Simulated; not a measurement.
Competing steps

Reactants: CH₄BFO₂ ([CH3][O][B]([OH])[F]) (brackets give SMILES or just the links). Saddle points were found for several chosen steps; others may exist. Gas-phase electronic energies, without zero-point energy, by CCSD(T) at an estimated basis limit (MP2 extrapolated from triple and quadruple zeta, plus CCSD(T) − MP2 in triple zeta); the program, def2-TZVPP and QZVPP, frozen cores, on PBE0-D4/def2-TZVP structures. Extrapolation: Hartree–Fock as exp(−7.88 √X), correlation as X^−2.97. No counterpoise correction.

Q: Rank the steps by the energy of their saddle points, lowest first, and give each saddle's height above the lowest. (An estimate is asked for; the value comes from the calculation.)
A. 1,2-elimination, to CH₄O ([CH3][OH]) + BOF, still joined by a dative B–O bond (breaks or loosens B–O, H–O; forms H–O)
B. ring closure by C–H transfer, to CH₂BFO ([F][B]1[CH2][O]1) + H₂O, still joined by a dative B–O bond (breaks or loosens B–O, C–H; forms B–C, H–O)

A: Computed: A (0.0 kJ/mol), B (138.4 kJ/mol). Heights count from the lowest.

The lowest of these saddles lies at 234.9 kJ/mol relative to the reactant.

Q: Does the lowest of these saddles lead to the lowest end structure (the products still in contact)? (A judgement: the text doesn't fix the answer.)

A: Computed: Yes. Relative to the reactant, the ends lie at 193.4 (CH₄O ([CH3][OH]) + BOF); 289.0 (CH₂BFO ([F][B]1[CH2][O]1) + H₂O) kJ/mol.

The T1 diagnostic stays at or below 0.014.

For scale, one of the runs: CCSD(T)/def2-TZVPP, 211 basis functions, launched by `dft run in.yaml --threads 4 --pin off --events-out ev --progress --plain --max-ram 9574MiB`. Hardware: 4 CPU threads of an Intel Xeon, shared host. Wall time 110 s; peak host memory 3.3 GiB.
